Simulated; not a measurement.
Species: the uranium ion U2+. Configuration: [Hg] 5f4 6p5.75 7p0.25 (fractional occupations, a model configuration). Calculated with a radial shooting solver on a logarithmic mesh with Libxc functionals: Dirac Kohn-Sham, PBE, spin-unpolarised, spherical densities, finite nucleus; open shells fill j = l - 1/2 first; Fermi nuclear charge, rms radius 5.8571 fm.

X-ray form factor f0, the Fourier transform of the density (f0(0) = 90):

sin(theta)/lambda (1/angstrom),f0 (electrons)
0.05,88.899
0.1,85.960
0.15,81.916
0.2,77.419
0.25,72.929
0.3,68.712
0.4,61.403
0.5,55.373
0.6,50.226
0.8,41.845
1,35.455
1.25,29.274
1.5,24.366
2,17.728

The calculation behind this took 0.28 s of wall time on one thread (processor not recorded).
